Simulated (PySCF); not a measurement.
# How the method moves the bond dissociation enthalpies of `CCOCOC=O` (C4H8O3)

Optimised structure (Å), atoms numbered from 1:
```
C    -1.6248    0.9049   -0.1503
C    -1.4183   -0.5775   -0.4351
O    -0.6035   -1.2427    0.5246
C     0.7329   -0.9693    0.4726
O     1.0271    0.2935    1.1058
C     2.2959    0.6493    1.1435
O     3.2194    0.0416    0.6891
H    -2.3452    1.3111   -0.8557
H    -2.0007    1.0380    0.8604
H    -0.6917    1.4534   -0.2459
H    -2.3725   -1.1072   -0.3869
H    -0.9845   -0.7140   -1.4362
H     1.2556   -1.7582    1.0270
H     1.1232   -0.9260   -0.5592
H     2.3783    1.6191    1.6627
```

All levels share the GFN2-xTB structures and the GFN2-xTB thermal terms; only the single-point energies (PySCF) change. Values are bond dissociation enthalpies (298 K, kJ/mol).

At M06/def2-SVP (grid 1):
```csv
quantity,value
C1–C2,381
O3–C4,373
C2–H,389
C4–H,409
O5–C6,419
```

Problem. What does M06-2X/def2-TZVP give?

Solution. C1–C2: 370 (change -12); O3–C4: 375 (change 2); C2–H: 391 (change 2); C4–H: 413 (change 4); O5–C6: 424 (change 4).

Note: def2-SVP is a small basis, whose errors can reach tens of kJ/mol; the order of O3–C4 and C1–C2, of C1–C2 and C2–H, of C2–H and C4–H, of C4–H and O5–C6 is undecided: the gaps lie inside the method's error (some 20 kJ/mol, one structure a species).

Differences come from unrounded values, so a last digit can differ from that of the printed terms.

Of two timed runs behind this (inputs of 15 atoms), the shorter took 58 s of wall time and the longer 6.2 min, on one thread of Arm Neoverse V2. The hosts were shared with other jobs, which can slow a run.
